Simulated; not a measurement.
Reaction (redistribution): `[SiH3]Br` + `O[Si@]1(Cl)O[C@@H]1F` → `Cl[SiH2]Br` + `O[Si@H]1O[C@H]1F`

Program: an electronic-structure code. Geometries: PBE0-D4/def2-TZVP. ΔE: electronic, gas phase. CBS: MP2 limit from def2 TZ/QZ plus the TZ coupled-cluster correction, frozen cores. Functionals use def2-TZVPP. B3LYP here is the variant with VWN-RPA as its local correlation; programs differ in this. HSE06 is defined as in plane-wave codes. For Br outer-core shells are correlated without core-valence functions, which leaves a few kJ/mol of doubt a bond. Scalar relativity is left out up to krypton. One conformer a species, not always the lowest.

`[SiH3]Br`:

```xyz
5

Si   -0.048   -0.134   -0.081
Br    0.607    1.681    1.016
H     1.088   -0.624   -0.894
H    -1.189    0.232   -0.951
H    -0.457   -1.156    0.909
```

`O[Si@]1(Cl)O[C@@H]1F`:

```xyz
8

O    -0.459   -1.202    1.415
Si   -0.199   -0.674   -0.089
Cl   -0.883   -2.090   -1.340
O     1.220    0.073   -0.458
C     0.129    1.038   -0.547
F     0.235    1.997    0.413
H    -0.117   -0.657    2.129
H     0.073    1.515   -1.523
```

`Cl[SiH2]Br`:

Z-matrix (Å, degrees):
```
Si
Cl 1 2.041
Br 1 2.206 2 110.4
H 1 1.476 2 108.5 3 -118.6
H 1 1.476 2 108.5 3 118.6
```

`O[Si@H]1O[C@H]1F`:

Z-matrix (Å, degrees):
```
Si
O 1 1.661
C 1 1.810 2 48.8
O 1 1.621 2 120.1 3 109.1
H 1 1.469 2 117.9 3 -117.0
F 3 1.369 1 118.7 2 99.7
H 3 1.088 1 131.2 2 -95.7
H 4 0.960 1 117.8 2 -42.8
```

| level | ΔE (kJ/mol) | difference from CCSD(T)/CBS |
| --- | --- | --- |
| LDA (SPW92) | -1.8 | -0.3 |
| PBE-D4 | -1.3 | 0.2 |
| revPBE-D4 | 0.5 | 2.0 |
| r2SCAN-D4 | 0.9 | 2.4 |
| B97M-V | 3.4 | 4.9 |
| PBE0-D4 | -0.2 | 1.3 |
| B3LYP-D4 | -0.5 | 1.0 |
| r2SCANh-D4 | 1.0 | 2.5 |
| r2SCAN0-D4 | 1.1 | 2.6 |
| HSE06-D4 | -0.2 | 1.3 |
| BHLYP-D4 | 0.0 | 1.5 |
| CAM-B3LYP-D4 | -0.5 | 1.0 |
| ωB97X-V | -0.3 | 1.2 |
| ωB97M-V | -0.7 | 0.8 |
| B2PLYP | -1.1 | 0.4 |
| PBE-QIDH | 0.0 | 1.5 |
| PBE | -2.2 | -0.7 |
| BLYP | -2.9 | -1.4 |
| r2SCAN | 0.5 | 2.0 |
| PBE0 | -1.0 | 0.5 |
| B3LYP | -1.9 | -0.4 |
| r2SCANh | 0.6 | 2.1 |
| r2SCAN0 | 0.6 | 2.1 |
| HSE06 | -1.0 | 0.5 |
| CAM-B3LYP | -1.3 | 0.2 |
| LC-ωPBE | -0.4 | 1.1 |
| RPA@PBE/def2-TZVPP | 2.1 | 3.6 |
| HF/def2-SVP | -0.2 | 1.3 |
| MP2/def2-SVP | 1.9 | 3.4 |
| CCSD/def2-SVP | 1.8 | 3.3 |
| CCSD(T)/def2-SVP | 2.0 | 3.5 |
| HF/def2-TZVPP | 1.2 | 2.7 |
| MP2/def2-TZVPP | -0.1 | 1.4 |
| SCS-MP2/def2-TZVPP | 0.1 | 1.6 |
| CCSD/def2-TZVPP | 1.5 | 3.0 |
| HF/def2-QZVPP | 0.7 | 2.2 |
| MP2/def2-QZVPP | -2.2 | -0.7 |
| SCS-MP2/def2-QZVPP | -1.8 | -0.3 |
| HF/CBS(def2) | 0.7 | 2.2 |
| MP2/CBS(def2) | -3.4 | -1.9 |
| CCSD(T)/CBS | -1.5 | 0 |

Largest T1 diagnostic among the species: 0.014.

At CCSD(T), def2-SVP lies +3.5 kJ/mol from the extrapolated value and def2-TZVPP +3.3 kJ/mol. Leaving LDA and LC-ωPBE aside and taking each functional with its dispersion term where it has one, the values spread over 4.7 kJ/mol, from PBE-D4 to B97M-V.

CCSD(T)/CBS has its own doubt, a few kJ/mol and more with outer-core shells, so smaller differences from it don't rank the levels.

Wall times of runs on species here (5 to 8 atoms): revPBE-D4/def2-TZVPP single point (4 runs), 0.7 to 2.4 s each on 2 to 4 threads; HSE06-D4/def2-TZVPP single point, 2.8 s on 2 threads; B3LYP-D4/def2-TZVPP single point (4 runs), 1.2 to 5.5 s each on 2 to 4 threads; r2SCANh-D4/def2-TZVPP single point (4 runs), 1.8 to 6 s each on 2 to 4 threads; MP2/def2-QZVPP single point (3 runs), 11 to 22 s each on 2 to 4 threads; PBE0-D4/def2-TZVP vibrational analysis (4 runs), 20 s to 2.4 min each on 2 to 4 threads. The processor was Arm Neoverse V1 (where recorded). Some hosts were shared with other jobs. The program was a development build.
